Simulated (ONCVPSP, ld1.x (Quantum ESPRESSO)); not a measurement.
Pseudopotentials across the periodic table

Generated with ld1.x 7.5 (TM, RRKJ, ultrasoft, PAW), atompaw 4.2 or ONCVPSP 4.0.1. The cutoff is in Ry: for ld1.x and atompaw files where the sum of valence levels is converged to 10 mRy in a Bessel basis, for ONCV files where the hardest occupied wave has 1 mHa per electron of residual kinetic energy. The error is the largest all-electron minus pseudo excitation energy over each file’s own test configurations (ionisations up to +4, promotions, holes and added fractions of an electron), all of which were solved. The labels leave out finer settings (local radius, basis sizes, second energies), which also bear on the numbers. Spin-polarised tests are not counted. The rows are a selection from randomly drawn settings: files with unsolved tests, undetermined cutoffs or missed reference levels are left out.

A true bound ghost makes a file unfit for plane-wave use even where its test errors are small: the radial tests pick states by their node count and pass the ghost by.

```csv
element,potential,cutoff (Ry),largest error (meV),bound ghosts
Al,"TM, PBEsol, scalar-relativistic, rc 1.80/2.25 (sp), local s, core correction yes, reference 3s2 3p0.5",10,-13,none
S,"ONCV, PBE, non-relativistic, rc 0.75/0.80 (sp), local smoothed, core correction yes, reference 2s2 2p6 3s2 3p2, qcut 15.4/16.7, projectors 2/3",230,+13,none
Cd,"ONCV, PBE, scalar-relativistic, rc 1.25/1.25/1.85 (spd), local smoothed, core correction yes, reference 4s2 4p6 4d10 5s2, qcut 8/10/8.6, projectors 2/2/3",75,-240,none
Te,"TM, BP86, scalar-relativistic, rc 1.85/2.30 (sp), local smoothed, core correction yes, reference 5s2 5p4",30,-253,"s, d"
I,"PAW, LDA (PZ), scalar-relativistic, rc 1.80/1.95/1.45 (spd), local smoothed, core correction yes, reference 4d10 5s2 5p5",70,-143,none
Lu,"ONCV, PBE, scalar-relativistic, rc 1.70/2.20/2.10/0.85 (spdf), local f, core correction yes, reference 4f14 5s2 5p6 5d1 6s1.5 6p0.5, qcut 8.6/5.8/3.9/24.1, projectors 2/2/2/0",423,-122,"s, p, d"
Lu,"ONCV, PBE, scalar-relativistic, rc 2.25/1.65/0.90/0.75 (spdf), local smoothed, core correction yes, reference 4d10 4f13.5 5s2 5p6 5d1.5 6s2, qcut 6.8/6.5/15.9/24, projectors 2/2/2/2",468,-17,"s, p"
Pu,"ONCV, PBEsol, scalar-relativistic, rc 2.30/3.00/1.10/1.55 (spdf), local smoothed, core correction yes, reference 5d10 5f6 6s2 6p6 7s1.75 7p0.25, qcut 5.7/5.1/16.5/12.1, projectors 2/2/1/2",153,-12,"s, p"
Es,"TM semilocal, PBE, scalar-relativistic, rc 2.50/2.65/4.05/1.05 (spdf), local s, core correction yes, reference 5f11 6p6 6d0.5 7s1.5 7p0",200,+470,none
```

(1) Fill in the row for In: PAW, LDA (PZ), scalar-relativistic, rc 2.05/1.80/1.45 (spd), local smoothed, core correction yes, reference 4p6 4d10 5s2 5p1.

Results:

(1) cutoff 70 Ry, largest error -11 meV, bound ghosts: none.

Time and hardware: 10 timed runs behind this needed 1.8 to 12 s of wall time each (median 4.6 s), on one thread (processor not recorded).
